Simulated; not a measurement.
The numbers below are computed, except where a source is named.
The curium ion Cm5+, configuration [Rn] 5f5. Code: a radial shooting solver on a logarithmic mesh with Libxc functionals. Model: scalar-relativistic Kohn-Sham, LDA (Slater exchange, Perdew-Wang correlation), spin-polarised, spherical densities, finite nucleus; open shells are filled with parallel spins first (spin-orbit coupling, left out, can overturn this in heavy ions); Fermi nuclear charge, rms radius 5.8153 fm.

Radial electron density D(r) = 4 pi r^2 rho(r):

| r (bohr) | D(r) (e/bohr) | spin D(r) |
|---|---|---|
| 0.002597 | 79.19 | -0.000124 |
| 0.003464 | 100.8 | -0.000152 |
| 0.00462 | 121.4 | -0.000173 |
| 0.006162 | 136.2 | -0.000186 |
| 0.008285 | 140.5 | -0.000201 |
| 0.01105 | 133.3 | -0.000261 |
| 0.01474 | 123.7 | -0.000463 |
| 0.01981 | 128.7 | -0.000957 |
| 0.02643 | 156.8 | -0.00179 |
| 0.03525 | 187.3 | -0.00269 |
| 0.04701 | 183.8 | -0.00141 |
| 0.06321 | 155.0 | 0.0161 |
| 0.0843 | 161.9 | 0.102 |
| 0.1124 | 185.5 | 0.377 |
| 0.1512 | 146.9 | 0.937 |
| 0.2016 | 116.5 | 1.43 |
| 0.2689 | 136.1 | 1.11 |
| 0.3587 | 100.5 | 0.126 |
| 0.4822 | 51.93 | 0.548 |
| 0.6432 | 44.03 | 3.30 |
| 0.8578 | 30.25 | 5.42 |
| 1.153 | 17.03 | 4.43 |
| 1.538 | 9.785 | 2.03 |
| 2.052 | 3.371 | 0.478 |
| 2.736 | 0.4867 | 0.0492 |
| 3.679 | 0.02028 | 0.00168 |
| 4.907 | 0.0002082 | 0.0000207 |

D(r) has 4 maxima, at r = 0.00790, 0.0397, 0.112, 0.273 bohr, and minima at 0.0161, 0.0701, 0.195 bohr, inside which lie 1.82, 10.77, 30.12 electrons.

Run time: the run behind this needed 1.5 s of wall time on one thread (processor not recorded).
